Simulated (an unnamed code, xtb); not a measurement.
## C2H6ClFSn: where a starting geometry ends

The starting geometry of this gas-phase singlet has its atoms placed at random.

```xyz
11

C     0.6389    1.1957   -0.2190
C    -1.2612   -1.1364    1.5705
Cl    1.2538    0.2145    0.7788
F     1.1526   -0.9773    0.0148
Sn    0.3361   -2.4744    0.1578
H     0.4856   -1.2578    1.9706
H     2.0868   -1.0189    1.3157
H     0.0942    1.9154   -0.3503
H     1.1995   -1.1962   -0.7635
H    -1.4027   -2.2087   -0.3696
H    -1.4135   -0.8738    0.4058
```

Question: One run relaxed it with r2SCAN-D4/def2-SVP. What is a likely outcome?

Answer: It ends as a structure with Cl3 bridging Sn5 and C1, given below by its coordinates. Distances that change by over a tenth: C1–Cl3 (1.53 → 1.81 Å), C1–H8 (0.91 → 1.10 Å), F4–Sn5 (1.71 → 2.00 Å), Sn5–H6 (2.19 → 2.79 Å). Contacts that open: Cl3–F4 (1.42 → 3.30 Å), Cl3–H7 (1.58 → 3.56 Å), F4–H9 (0.81 → 2.01 Å), Sn5–H9 (1.80 → 3.16 Å), Sn5–H10 (1.84 → 4.51 Å). Contacts that close: C1–H9 (2.52 → 1.10 Å), C1–H10 (3.97 → 1.10 Å), C2–Sn5 (2.52 → 2.21 Å), C2–H6 (1.80 → 1.10 Å), C2–H7 (3.36 → 1.10 Å).

The energy falls by 36.77 eV over 81 steps:

```json
{"step": "1", "E − E(last) (eV)": "36.765"}
{"step": "10", "E − E(last) (eV)": "9.854"}
{"step": "19", "E − E(last) (eV)": "4.862"}
{"step": "28", "E − E(last) (eV)": "2.879"}
{"step": "37", "E − E(last) (eV)": "0.465"}
{"step": "45", "E − E(last) (eV)": "0.431"}
{"step": "54", "E − E(last) (eV)": "0.381"}
{"step": "63", "E − E(last) (eV)": "0.024"}
{"step": "72", "E − E(last) (eV)": "0.008"}
{"step": "81", "E − E(last) (eV)": "0.000"}
```

Final geometry (Å):

```xyz
11

C     0.3663    0.5310   -1.0523
C     0.4376   -1.4941    2.1729
Cl   -1.2728    0.3023   -0.3174
F     0.5468   -2.4189   -0.7149
Sn   -0.8980   -2.4090    0.6678
H     0.7683   -2.2595    2.8958
H     1.3299   -1.0898    1.6687
H     0.9504    1.1483   -0.3607
H     0.7909   -0.4763   -1.1729
H     0.2147    1.0380   -2.0116
H    -0.0637   -0.6899    2.7361
```

From the same start GFN2-xTB ends elsewhere, at `[F][SnH2][CH2]CCl`.

From so rough a start the end depends on the optimiser's path, so another program may land elsewhere. The end wasn't checked by frequencies. Atoms past krypton carry core potentials, without spin–orbit terms. Run with the unnamed code, 4.7 min on 2 threads of Intel(R) Xeon(R) Platinum 8375C CPU @ 2.90GHz (Ice Lake), on a shared host.
